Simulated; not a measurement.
Problem. These are the eigenvalues of the occupied orbitals of an atom or ion with whole-number occupations (eV). Calculated with a radial shooting solver on a logarithmic mesh with Libxc functionals: Dirac Kohn-Sham, PBEsol, spin-unpolarised, spherical densities, finite nucleus; Fermi nuclear charge, rms radius of each element as measured or else 0.836 A^(1/3) + 0.57 fm.

1s1/2: -186656.5
2s1/2: -37745.18
2p1/2: -36787.73
2p3/2: -26494.32
3s1/2: -10077.94
3p1/2: -9603.348
3p3/2: -7121.073
3d3/2: -6368.577
3d5/2: -5939.184
4s1/2: -2855.663
4p1/2: -2622.877
4p3/2: -1918.674
4d3/2: -1554.070
4d5/2: -1439.156
4f5/2: -960.2011
4f7/2: -926.5337
5s1/2: -728.3412
5p1/2: -624.6523
5p3/2: -424.5380
5d3/2: -272.9716
5d5/2: -244.4896
6s1/2: -126.2895
6p1/2: -89.6211
5f5/2: -66.9397
5f7/2: -61.1106
6p3/2: -49.4579
6d3/2: -9.1474
7s1/2: -8.9248
6d5/2: -6.3141

Which element is it, and in what charge state? The configuration may be excited. Open shells, if any, fill j = l - 1/2 first.

Solution. Z = 111, roentgenium, charge 0: Rg in [Rn] 5f14 6d9 7s2. The list shows which subshells hold electrons but not how many an open one holds; the 1s level, -6859.5 hartree, gives Z - s = 117.1 by -(Z - s)^2/2, which with screening and relativity narrows Z to a few neighbours, and the depths of the outer levels then fix element, charge and occupations together.

Run time: the run behind this needed 0.28 s on one thread (processor not recorded).
